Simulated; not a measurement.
Ideal-gas functions of CH2ClNOSi (`O[SiH]1N=C1Cl`) at 600 K and 1 bar, from a frequency run at PBE0-D4/def2-TZVP.

Molar mass 107.57 g/mol, point group C1 (symmetry number 1), electronic degeneracy 1, moments of inertia 47.501, 320.457, 339.669 u Å². Harmonic wavenumbers (cm⁻¹, unscaled): 148, 259, 287, 357, 416, 473, 620, 727, 796, 883, 954, 1131, 1573, 2326, 3908.

Use S(trans) = R[1.5 ln M + 2.5 ln T − 1.1517]; rotational temperatures θ = 24.2544 K / I; S(rot) = R[ln(√π/σ · √(T³/θAθBθC)) + 1.5]; for each mode x = 1.438777 ν̃/T, S = R[x/(eˣ − 1) − ln(1 − e⁻ˣ)] and H = RT x/(eˣ − 1); 1 cm⁻¹ = 0.0119627 kJ/mol; R = 8.31446 J/(mol·K).

Task: By hand: the entropy, in J/(mol·K).

Result: Translation 181.7. Rotation: θ = 0.5106, 0.0757, 0.0714 K, giving 121.5. Vibration, mode by mode: 16.97, 12.41, 11.58, 9.86, 8.67, 7.70, 5.74, 4.67, 4.10, 3.47, 3.04, 2.17, 0.93, 0.21, 0.01, in all 91.5. Electronic 0.0. Sum 394.7 J/(mol·K).

Task: By hand: H − E and G − E in kJ/mol, counted from the electronic energy.

Result: Zero-point energy ½ × 14858 × 0.0119627 = 88.9; thermal vibration 29.9; translation, rotation and pV give 4 RT = 20.0. H − E = 138.8 kJ/mol, and G − E = 138.8 − 600 × 394.7/1000 = -98.0 kJ/mol.

Vibration gives 23 % of the entropy, 17.0 J/(mol·K) of it from the mode under 150 cm⁻¹: soft modes count most, and the harmonic formula is weakest for them. The sum counts one conformer and one mirror image; others add a mixing term.

Wall-clock times of runs on this molecule (7 atoms): PBE0-D4/def2-TZVP relaxation, 33 s; PBE0-D4/def2-TZVP vibrational analysis, 1.8 min. They ran on 2 threads of Intel Xeon at 2.6 GHz. The hosts were shared, so the times are rough. The program was a development build.
